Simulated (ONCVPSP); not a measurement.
**Building the ONCV potential for plutonium (Pu) (PBE, scalar-relativistic).**

Pu, optimised norm-conserving Vanderbilt (ONCV), made with ONCVPSP 4.0.1 (PBE, scalar-relativistic). Core [Xe] 4f14 5d10, reference 5f6 6s2 6p6 7s1 (charge +1). Waves: 6s+7s: rc 2.35 bohr, ncon 4, nbas 8, qcut 6.6 1/bohr, 2 projectors; 6p: rc 2.75 bohr, ncon 3, nbas 6, qcut 5.6 1/bohr, 3 projectors, debl 2.3 Ha; d scattering state at 0.25 Ha: rc 3.00 bohr, ncon 4, nbas 7, qcut 3.7 1/bohr, 2 projectors, debl 1.1 Ha; 5f: rc 1.60 bohr, ncon 4, nbas 9, qcut 9.3 1/bohr, 3 projectors, debl 1.4 Ha. Local part: polynomial inside 1.25 bohr (lpopt 5, dvloc0 -1 Ha). Core correction: polynomial model core, fcfact 0.6.

In the d channel the program set the typed energies aside and used 0.050, 1.150 Ha.

All-electron outer shells of the reference configuration (PBE, scalar-relativistic, ld1.x):

| shell | level (eV) | outermost node (bohr) | outermost maximum (bohr) |
| --- | --- | --- | --- |
| 6s | -55.22 | 0.75 | 1.29 |
| 6p | -28.59 | 0.85 | 1.56 |
| 7s | -8.93 | 1.69 | 3.30 |
| 5f | -8.11 | 0.42 | 0.99 |

Problem. Does the generator finish with these settings?

Solution. Yes, a potential is produced and its reference levels are reproduced.

Problem. Estimate the cutoffs (Ha) at which the residual kinetic energy of the hardest occupied pseudo-wave falls to 1 and 0.1 mHa per electron.

Solution. 38 Ha and 44 Ha.

Problem. Does the potential have ghost states?

Solution. Ghosts flagged at negative energy: s at -194.5 eV; GHOST(+) flagged for p at 75.0 eV, d at 76.8 eV. A true bound ghost makes a file unfit for plane-wave use.

Problem. Which valence shell sets the plane-wave cutoff?

Solution. 5f: 38 Ha for 1 mHa per electron, against 13 Ha for 6s.

Problem. Tests: 5f6 6s2 6p6 7s2; 5f6 6s2 6p6 7s0; 5f5 6s2 6p6 7s0; 5f6 6s2 6p6 6d0.5 7s1.5. Which has the largest error in its energy relative to the reference configuration, and how large is it?

Solution. 5f5 6s2 6p6 7s0, with +54 meV (all-electron minus pseudo) on +33.38 eV.

Run time: the ONCVPSP run behind this took 7.5 s on one thread (processor not recorded).
